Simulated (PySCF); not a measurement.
## Radial density of Hs(63+) (hassium, charge +63)

r2SCAN, [Kr] 4d9, 2D determinant. All numbers are calculated (PySCF 2.14, scalar relativity by spin-free X2C-1e, in an even-tempered Gaussian basis (18 s from 10 bohr⁻², ratio 2.5; 14 p from 13 bohr⁻², ratio 2.5; 8 d from 13 bohr⁻², ratio 2.5; 4 f from 62 bohr⁻², ratio 2.7; 3 g from 93 bohr⁻², ratio 2.7)).

```csv
r (bohr),4πr²ρ (e/bohr),4πr²(ρα − ρβ)
0.0108,145.9,0.0047
0.0181,161.9,0.0518
0.0304,223.6,0.3946
0.0512,179.2,1.6375
0.0861,207.8,1.8503
0.145,112.1,0.2607
0.244,100.0,5.3346
0.410,13.29,0.8340
0.690,0.04130,0.0033
```

Densities and radii are taken from the X2C orbitals without a picture-change correction, which distorts them close to the nucleus.

Spin-orbit coupling, absent here, splits the open shell strongly.
